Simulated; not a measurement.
The numbers below are computed, except where a source is named.
Exchange energies: the exact (Fock) value of the Kohn-Sham orbitals and density-functional approximations, as 100 (|E| - |E exact|)/|E exact|, negative where the magnitude is too small. Species: Mg10+ [He]; Yb2+ [Xe] 4f14; Cm+ [Rn] 5f7 7s2; Li [He] 2s1; Rg [Rn] 5f14 6d10 7s1. Level of theory: non-relativistic Kohn-Sham, LDA (Slater exchange, Perdew-Wang correlation), spin-polarised, spherical densities, point nucleus (a radial shooting solver on a logarithmic mesh with Libxc functionals). Every spin shell is full or empty, so the densities are truly spherical. Functionals are evaluated on that one density, not self-consistently.

| functional | Mg10+ | Yb2+ | Cm+ | Li | Rg |
|---|---|---|---|---|---|
| exact (hartree) | -7.24418 | -275.509 | -462.086 | -1.75072 | -586.797 |
| LDA | -14.17 | -3.80 | -3.50 | -13.50 | -3.29 |
| B88 | -0.74 | +0.34 | +0.06 | -0.12 | +0.03 |
| RPBE | -0.27 | +0.05 | -0.23 | +0.60 | -0.26 |
| PW86 | -0.19 | -0.06 | -0.44 | +0.69 | -0.52 |
| OPTX | -0.51 | +2.00 | +2.11 | +0.06 | +2.25 |
| WC | -3.92 | -0.40 | -0.57 | -3.19 | -0.56 |
| B86b | -1.00 | +0.28 | -0.01 | -0.18 | -0.05 |
| APBE | -0.41 | +0.54 | +0.22 | +0.50 | +0.16 |
| TPSS | +0.06 | -0.13 | -0.47 | +0.47 | -0.52 |
| revTPSS | +0.05 | -0.66 | -0.89 | +0.35 | -0.89 |
| SCAN | +0.07 | +0.29 | +0.01 | +0.15 | -0.05 |
| Tao-Mo | +0.10 | -0.58 | -0.82 | +0.63 | -0.84 |
| TASK | +0.07 | -1.76 | -1.71 | -0.75 | -1.61 |
| MVS | +0.08 | +0.25 | +0.03 | +0.11 | 0.00 |

Time and hardware: 5 timed runs behind this needed 0.1 to 0.53 s of wall time each (median 0.42 s), on one thread (processor not recorded).
